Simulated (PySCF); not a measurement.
## Electric field gradients of SMILES C[N]=[Nb]([OH])([OH])[OH], CH6NNbO3

Cartesian coordinates in Å; atom numbers follow the order of the lines, from 1:
```xyz
12

Nb    0.040   -0.005   -0.994
N     0.000   -0.002    0.753
C     0.017    0.003    2.170
H     0.659   -0.804    2.566
H     0.409    0.958    2.563
H    -0.994   -0.140    2.592
O     1.871    0.340   -1.465
H     2.192    0.404   -2.370
O    -1.112    1.355   -1.669
H    -1.651    2.029   -1.247
O    -0.541   -1.699   -1.644
H    -0.776   -2.520   -1.204
```

Method: field gradients with picture change at PBE0/pcSseg-1 (x2c-TZVPall-2c with s functions decontracted on Nb), spin–orbit X2C-1e with SNSO screening, isolated molecule, Gaussian nuclear model, PBE0-D3(BJ)/def2-SVP geometry; PySCF 2.14.0.

Quadrupole moments (barn): 93Nb -0.32, 17O -0.02558, 14N 0.02044. Density functionals give field gradients at transition metals only roughly, most of all for d10 centres.

Task: Give Vzz, the asymmetry η and eQq/h.

Result: 
```json
{"nucleus": "93Nb", "atoms": "Nb1", "Vzz (au)": "0.578", "η": "0.29", "eQq/h (MHz)": "-43.5"}
{"nucleus": "17O", "atoms": "O7/O9/O11", "Vzz (au)": "1.339", "η": "0.06", "eQq/h (MHz)": "-8.05"}
{"nucleus": "14N", "atoms": "N2", "Vzz (au)": "0.272", "η": "0.37", "eQq/h (MHz)": "1.31"}
```

Task: What do the heavy atoms' gradients become without picture change?

Result: 
```csv
atoms,with picture change,without
Nb1,0.578,0.678
```

Vzz in au. Without picture change the untransformed operator acts on decoupled orbitals, whose amplitude near the nucleus is too large.

Cost: the PySCF run behind this (12 atoms in its input) took 3.4 min of wall time on one thread of Arm Neoverse V1, with a peak memory of 1.4 GiB. The host was shared with other jobs, which can slow a run.
